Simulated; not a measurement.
`C[N](C)[Ti]([Cl])([N](C)C)[N](C)C` and `C[N](C)[Zr]([Cl])([N](C)C)[N](C)C` differ in one element.

PBE0-D4/def2-TZVP geometries, multiplicity 1. Each molecule was computed in one conformer, which needn't be the lowest.

Elements past krypton have def2 core potentials. Scalar relativity is left out up to krypton.

| property | `C[N](C)[Ti]([Cl])([N](C)C)[N](C)C` |
| --- | --- |
| HOMO energy (B3LYP/def2-TZVPP) / eV | -6.29 |
| LUMO energy (PBE0/def2-TZVPP) / eV | -0.87 |
| size of the dipole moment (PBE/def2-TZVPP) / D | 3.39 |
| LUMO energy (B3LYP/def2-TZVPP) / eV | -1.13 |
| HOMO energy (ωB97M-V/def2-TZVPP) / eV | -8.79 |
| HOMO energy (PBE0/def2-TZVPP) / eV | -6.49 |

**Question.** Give the same properties after the change, and the shifts. (Best estimate.)

**Answer.** The program gave:
| property | `C[N](C)[Zr]([Cl])([N](C)C)[N](C)C` | shift |
| --- | --- | --- |
| HOMO energy (B3LYP/def2-TZVPP) / eV | -6.19 | 0.10 |
| LUMO energy (PBE0/def2-TZVPP) / eV | -0.12 | 0.75 |
| size of the dipole moment (PBE/def2-TZVPP) / D | 3.26 | -0.13 |
| LUMO energy (B3LYP/def2-TZVPP) / eV | -0.34 | 0.79 |
| HOMO energy (ωB97M-V/def2-TZVPP) / eV | -8.69 | 0.10 |
| HOMO energy (PBE0/def2-TZVPP) / eV | -6.39 | 0.10 |

With PBE0 the HOMO rises by 0.10 eV and the LUMO rises by 0.75 eV, so the gap widens by about 0.65 eV. PBE moves the HOMO by 0.10 eV and ωB97M-V by 0.10 eV. Dipoles are sizes alone; their direction can turn.

B3LYP here is the variant with VWN-RPA as its local correlation; programs differ in this.

Positive LUMOs are unbound, so they and the gaps depend on the basis.

Wall times of runs on species here (29 atoms): PBE0-D4/def2-TZVPP single point (2 runs), 3.5 to 4.9 s each; B97M-V/def2-TZVPP single point (2 runs), 5.5 to 7 s each; wB97M-V/def2-TZVPP single point (2 runs), 8 s each; PBE0-D4/def2-TZVP relaxation (2 runs), 22 to 44 s each. They ran on one NVIDIA H100 GPU, with 11 threads of AMD EPYC 7R13. The hosts were shared, and the program was a development build.
